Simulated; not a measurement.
`C[CH2][Al]([OH])[O]C`, one more setting.

```yaml
crystal:
  periodic: [false, false, false]
  atoms:
    - {symbol: C, position_ang: [-0.069590, -1.592260, 1.365221]}
    - {symbol: C, position_ang: [0.885372, -1.340444, 0.084424]}
    - {symbol: Al, position_ang: [0.883453, 0.283358, -1.011544]}
    - {symbol: O, position_ang: [1.803212, 0.375141, -2.347658]}
    - {symbol: O, position_ang: [-0.316145, 1.575115, -0.609933]}
    - {symbol: C, position_ang: [-1.616385, 1.698206, -0.055644]}
    - {symbol: H, position_ang: [0.022208, -2.388201, 1.978451]}
    - {symbol: H, position_ang: [-1.029092, -1.513245, 0.861825]}
    - {symbol: H, position_ang: [0.113772, -0.685754, 2.153833]}
    - {symbol: H, position_ang: [1.842668, -1.307791, 0.477233]}
    - {symbol: H, position_ang: [0.919810, -2.229245, -0.560391]}
    - {symbol: H, position_ang: [1.864003, 1.190657, -2.830010]}
    - {symbol: H, position_ang: [-1.257714, 2.903285, 0.431736]}
    - {symbol: H, position_ang: [-2.426796, 1.912840, -0.725937]}
    - {symbol: H, position_ang: [-1.381894, 1.128695, 0.824198]}
basis:
  gaussian: {orbitals: def2-TZVPP, nuclear_model: gaussian}
hamiltonian: {xc: {name: rPW86-PBE}, dispersion: rvv10, pseudopotentials: {relativity: none}}
output: {forces: true}
```

```sh
$ dft run in.yaml --threads 2 --pin off --events-out ev --progress --plain --max-ram 32768MiB --backend cuda --devices 0, --max-vram 18GiB
```

Output, abridged:

```
Functional definition: rPW86-PBE+rVV10
1642 factors; their error is unknown
mean field evaluation 1: about -13939.4972 eV, gradient 1.2e2 eV
mean field evaluation 2: about -13827.0822 eV, gradient 2.4e2 eV
mean field evaluation 4: about -13967.6933 eV, gradient 2.9e1 eV
mean field evaluation 8: about -13969.2216 eV, gradient 3.3e-1 eV
mean field evaluation 16: about -13969.1973 eV, gradient 6.4e-4 eV
mean field -13969.19724895 eV, -513.3585302368 hartree, gradient 8.3e-5 eV, S^2 0.000000; 0 other end points of the search recorded, 0 dependent functions left out
reference -13969.19738773 eV, -513.3585353368 hartree; 28, 28 occupied and 295, 295 virtual orbitals, 1642 factors
Total energy: -13969.19738773 eV, -513.3585353368 hartree
Atom 0 at    -0.069590    -1.592260     1.365221 Å, force     0.500694     5.865229    -2.029877 eV/Å
Atom 1 at     0.885372    -1.340444     0.084424 Å, force    -1.344038    -0.851789     0.809425 eV/Å
Atom 2 at     0.883453     0.283358    -1.011544 Å, force    -3.877291     0.626190     2.824684 eV/Å
Atom 3 at     1.803212     0.375141    -2.347658 Å, force     1.545199    -0.192357    -1.527111 eV/Å
Atom 4 at    -0.316145     1.575115    -0.609933 Å, force     2.334156    -1.953627    -3.105945 eV/Å
Atom 5 at    -1.616385     1.698206    -0.055644 Å, force     4.701619     5.135113     2.623900 eV/Å
Atom 6 at     0.022208    -2.388201     1.978451 Å, force     0.636832    -3.274390     1.297024 eV/Å
Atom 7 at    -1.029092    -1.513245     0.861825 Å, force    -0.761174    -0.074555     0.943085 eV/Å
Atom 8 at     0.113772    -0.685754     2.153833 Å, force    -0.762043    -1.569231    -1.888409 eV/Å
Atom 9 at     1.842668    -1.307791     0.477233 Å, force     2.583872    -0.049101     0.815960 eV/Å
Atom 10 at     0.919810    -2.229245    -0.560391 Å, force    -0.230452    -0.022126    -0.091139 eV/Å
Atom 11 at     1.864003     1.190657    -2.830010 Å, force     0.164455     0.617938    -0.634503 eV/Å
Atom 12 at    -1.257714     2.903285     0.431736 Å, force    -2.369195    -2.503896    -0.670219 eV/Å
Atom 13 at    -2.426796     1.912840    -0.725937 Å, force    -0.687367    -0.850033    -0.113751 eV/Å
Atom 14 at    -1.381894     1.128695     0.824198 Å, force    -2.435265    -0.903367     0.746876 eV/Å
Dipole moment:     0.052824    -0.023445    -0.008558 e Å
```

Hardware: 2 threads of an AMD EPYC 7R13 on a shared host and a share of an NVIDIA H100 80 GB. Wall time 10 s, peak host memory 0.9 GiB.
